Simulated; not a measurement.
Species: Og I. Configuration: [Rn] 5f14 6d10 7p6 6f2 (a chosen configuration; the ground configuration is not known).

Calculated with a radial shooting solver on a logarithmic mesh with Libxc functionals: Dirac Kohn-Sham, BP86, spin-unpolarised, spherical densities, finite nucleus; open shells are shared between the two j in proportion to 2j + 1; Fermi nuclear charge, rms radius 6.14 fm (estimated from 0.836 A^(1/3) + 0.57 fm).

Energy parts (hartree):
total: -54844.2974
kinetic: 83819.0932
electron-nucleus: -156912.6374
Hartree: 19038.5874
exchange-correlation: -789.3407

Orbitals (lengths in bohr, moments of r in powers of bohr; <r^-3> diverges for s and p1/2; r(max) is where P^2 peaks):
orbital      occ.  eigenvalue (hartree)  <r^-3>    r(max)  small-component weight
1s1/2           2             -8143.120       -  0.004508                2.36e-01
2s1/2           2             -1701.127       -   0.03105                5.92e-02
2p1/2           2             -1668.793       -   0.01921                6.05e-02
2p3/2           4             -1125.682   91160   0.03246                4.34e-02
3s1/2           2             -462.3316       -   0.09047                2.09e-02
3p1/2           2             -444.2327       -   0.08143                2.11e-02
3p3/2           4             -311.6784   25460    0.1069                1.60e-02
3d3/2           4             -281.0704    4630   0.08035                1.60e-02
3d5/2           6             -260.1322    2924   0.08634                1.50e-02
4s1/2           2             -136.4436       -    0.2010                8.26e-03
4p1/2           2             -127.0456       -    0.1945                8.24e-03
4p3/2           4             -88.60291    7659    0.2405                6.28e-03
4d3/2           4             -73.52263    1377    0.2265                6.04e-03
4d5/2           6             -67.72209   834.5    0.2377                5.67e-03
4f5/2           6             -48.02757   230.9    0.1928                5.30e-03
4f7/2           8             -46.29182   206.6    0.1975                5.15e-03
5s1/2           2             -38.05686       -    0.3979                3.23e-03
5p1/2           2             -33.65226       -    0.3989                3.14e-03
5p3/2           4             -22.20961    2278    0.4831                2.33e-03
5d3/2           4             -15.67506   377.3    0.4949                2.08e-03
5d5/2           6             -14.12663   223.8    0.5172                1.93e-03
5f5/2           6              -6.28339   49.39    0.5415                1.51e-03
5f7/2           8              -5.92324   43.52    0.5529                1.45e-03
6s1/2           2              -8.52437       -    0.7705                1.06e-03
6p1/2           2              -6.78956       -    0.7982                9.67e-04
6p3/2           4              -4.04533   519.0    0.9821                6.45e-04
6d3/2           4              -1.91777   65.83     1.114                4.57e-04
6d5/2           6              -1.65465   37.50     1.174                4.08e-04
6f5/2    0.857143              -0.01883  0.5372     2.316                2.88e-05
6f7/2     1.14286              -0.01596  0.2726     2.692                1.70e-05
7p1/2           2              -0.92695       -     1.768                1.90e-04
7p3/2           4              -0.51046   72.16     2.293                1.07e-04

The highest occupied level is 6f7/2 at -0.434 eV. The electron density at the nucleus is 6.103e+07 e/bohr^3. Summed over all electrons, <r^2> = 270.6 bohr^2, which gives a Langevin (diamagnetic) susceptibility term of -214 x 10^-6 cm^3/mol. The density falls to 0.001 e/bohr^3 at r = 4.75 bohr.

Run on one thread of a shared host, so times are rough (Arm Neoverse V2): 0.28 s of CPU time, 0.28 s wall, 21 iterations on 2440 mesh points.
